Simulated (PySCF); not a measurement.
The numbers below are computed, except where a source is named.
# CH9GeO2Si2

The system: CH9GeO2Si2, a small molecule (built as: Ge site whose three back bonds go to OSiH3, OSiH3, CH3); neutral, doublet. The structure, one conformer, was relaxed in the gas phase by PBE0-D3(BJ)/def2-SVP. No frequency run checks that it is a minimum.

SMILES: [CH3][Ge]([O][SiH3])[O][SiH3]

```
atom   x (Å)   y (Å)   z (Å)
 Ge1  -0.145   0.528  -1.131
  O2  -1.366  -0.069   0.026
 Si3  -1.864  -1.472   0.759
  O4   1.440   0.314  -0.343
 Si5   2.263  -0.863   0.491
  C6  -0.425   2.462  -1.245
  H7  -2.460  -2.415  -0.237
  H8  -0.718  -2.160   1.432
  H9  -2.893  -1.126   1.781
 H10   1.926  -2.224  -0.033
 H11   1.925  -0.817   1.946
 H12   3.726  -0.626   0.323
 H13  -0.399   2.846  -0.214
 H14  -1.400   2.676  -1.701
 H15   0.380   2.919  -1.837
```

EPR values by unrestricted B3LYP, IGLO-III on C O Si, def2-TZVP-core on Ge, pcH-1 on H (-core: s and p functions uncontracted, three tight s functions added).

(1) Predict g and the largest hyperfine couplings. Where does the spin sit?

(2) How do the isotropic couplings move with BHandHLYP?

Answers

(1) g = 1.9927, 2.0003, 2.0023. The spin sits on Ge1 (67 %, bonded to 1 C + 2 O) by Mulliken populations.
```csv
atom,isotope,isotropic (MHz),"dipolar, principal values (MHz)"
Ge1,73Ge,-316.6,"-49.6, 24.4, 25.2"
C6,13C,113.7,"-16.0, -15.4, 31.4"
O4,17O,-32.1,"-31.2, 15.5, 15.7"
O2,17O,-26.8,"-33.1, 16.5, 16.6"
H13,1H,29.8,"-8.2, -0.1, 8.3"
H14,1H,-11.6,"-8.3, -2.2, 10.5"
```

(2) Ge1 -316.6 to -336.3 MHz, C6 113.7 to 115.5 MHz, O4 -32.1 to -36.5 MHz, O2 -26.8 to -31.7 MHz.

Hyperfine couplings lack scalar relativity, which matters from Cu on.

Cost: of two timed runs behind this (inputs of 15 atoms), the shorter took 3.9 min of wall time and the longer 4 min, on one thread of Arm Neoverse V2. The hosts were shared with other jobs, which can slow a run.
